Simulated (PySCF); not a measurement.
Li (SMILES [Li+]), charge +1, singlet.

PySCF was given this input:
```python
from pyscf import gto, scf, dft

mol = gto.M(
    atom='''
Li    0.000000    0.000000    0.000000
''',
    basis='def2-tzvp',
    charge=1,
    spin=0,
    verbose=4,
)

mf = dft.RKS(mol)
mf.xc = 'b97m_v'
mf.kernel()
```

### Question
What does this run give for the number of basis functions, HOMO-LUMO gap, HOMO energy?

### Answer

```
Item                          Result
-------------------------  ---------
number of basis functions         14
HOMO-LUMO gap               56.88 eV
HOMO energy                -63.29 eV
```
